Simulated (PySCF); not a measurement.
Species: C7H8FS (doublet state).
Z-matrix (Å and degrees, GFN2-xTB geometry), rows numbered from 1:
```
C 
C   1  1.4445
C   2  1.2897  1  149.58
C   3  1.5274  2  125.04  1    -2.97
C   4  1.5340  3  110.29  2   -88.44
C   5  1.5015  4  110.82  3    65.53
F   6  1.3710  5  113.80  4    77.88
C   6  1.3041  5  125.11  4   -96.17
S   8  1.5641  6  174.48  5   -26.42
H   1  1.0972  2  111.30  3    13.85
H   1  1.0902  2  110.53  3  -106.93
H   1  1.0911  2  110.09  3   133.03
H   3  1.0840  2  120.91  1  -179.53
H   4  1.0899  3  108.91  2   151.27
H   4  1.0908  3  109.71  2    32.07
H   5  1.0906  4  110.34  3   -55.63
H   5  1.0924  4  109.49  3  -175.79
```

The hyperfine couplings belong to this conformer and change with its torsions.

The species is `C/[C]=C\CCC(F)=C=S` [radical].

Method used: PySCF 2.14.0, UKS B3LYP, pcH-1 on C F H S, non-relativistic, mean-field spin-orbit, GIAO. One conformer (not necessarily the lowest) at the GFN2-xTB geometry, without solvent, vibrations or thermal averaging. The geometry wasn't refined by DFT: couplings that depend on bond lengths, twists or pyramidal angles can differ widely from those at the functional's own minimum. No stability test was run, so a lower SCF solution isn't excluded.

Question: Match the computed a_iso(13C) values +220.5, +81.8, -20.2, -8.6, +2.7 MHz with the sites C1; C2; C3; C4; C5.

Answer: 
```json
{"site": "C1", "a_iso (MHz)": "+2.7", "ρ(0) (bohr⁻³)": "+0.0024", "position": "1 bond from C2", "distance from C2 (Å)": "1.44", "spin population": "-0.06", "largest |T| (MHz)": "7.0"}
{"site": "C2", "a_iso (MHz)": "+220.5", "ρ(0) (bohr⁻³)": "+0.1963", "position": "largest spin population", "distance from C2 (Å)": "0.00", "spin population": "+0.99", "largest |T| (MHz)": "146.7"}
{"site": "C3", "a_iso (MHz)": "-20.2", "ρ(0) (bohr⁻³)": "-0.0180", "position": "1 bond from C2", "distance from C2 (Å)": "1.29", "spin population": "-0.16", "largest |T| (MHz)": "17.1"}
{"site": "C4", "a_iso (MHz)": "+81.8", "ρ(0) (bohr⁻³)": "+0.0728", "position": "2 bonds from C2", "distance from C2 (Å)": "2.50", "spin population": "+0.08", "largest |T| (MHz)": "16.3"}
{"site": "C5", "a_iso (MHz)": "-8.6", "ρ(0) (bohr⁻³)": "-0.0076", "position": "3 bonds from C2", "distance from C2 (Å)": "3.31", "spin population": "0.00", "largest |T| (MHz)": "0.6"}
```

Question: Match the computed a_iso(1H) values +122.8, +73.0, -4.0, +1.9 MHz (means over equivalent nuclei) with the sites H10/H11/H12; H13; H14/H15; H16/H17.

Answer: 
```json
{"site": "H10/H11/H12", "a_iso (MHz)": "+73.0", "ρ(0) (bohr⁻³)": "+0.0163", "position": "2 bonds from C2", "distance from C2 (Å)": "2.10", "bound to": "C1", "spin population there": "-0.06", "largest |T| (MHz)": "10.1"}
{"site": "H13", "a_iso (MHz)": "+122.8", "ρ(0) (bohr⁻³)": "+0.0275", "position": "2 bonds from C2, on C3 of spin population -0.16", "distance from C2 (Å)": "2.07", "bound to": "C3", "spin population there": "-0.16", "largest |T| (MHz)": "11.3"}
{"site": "H14/H15", "a_iso (MHz)": "-4.0", "ρ(0) (bohr⁻³)": "-0.0009", "position": "3 bonds from C2", "distance from C2 (Å)": "3.00", "bound to": "C4", "spin population there": "+0.08", "largest |T| (MHz)": "6.4"}
{"site": "H16/H17", "a_iso (MHz)": "+1.9", "ρ(0) (bohr⁻³)": "+0.0004", "position": "4 bonds from C2", "distance from C2 (Å)": "3.96", "bound to": "C5", "spin population there": "0.00", "largest |T| (MHz)": "2.1"}
```

ρ(0) is the spin density at the nucleus and T the dipolar tensor; a_iso includes a spin–orbit part; entries for several nuclei are means. The largest Mulliken spin populations are on C2 (+0.99), C3 (-0.16), C4 (+0.08) and H10 (+0.07). C2 is the only atom above +0.15.

β density exceeds α density at some nuclei, such as C3 (-0.0180) and C5 (-0.0076), spin density in bohr⁻³. In a single determinant that takes different orbitals for the two spins, that is spin polarisation.

Nuclei that the bonding pattern makes equivalent are averaged, as if the motion that swaps them (rotation, inversion, ring flip) were fast. The three 1H nuclei of mean +73.0 MHz run from 14.9 to 146.7 MHz in the frozen geometry. The 1H value of -4.0 MHz is a mean of couplings from -8.0 to 0.0 MHz in this one geometry, not an average over conformers.

Cost: the PySCF run behind this (17 atoms in its input) needed 2.8 min (wall time) on one thread of Arm Neoverse V2, with a peak memory of 1.1 GiB. The host was shared with other jobs.
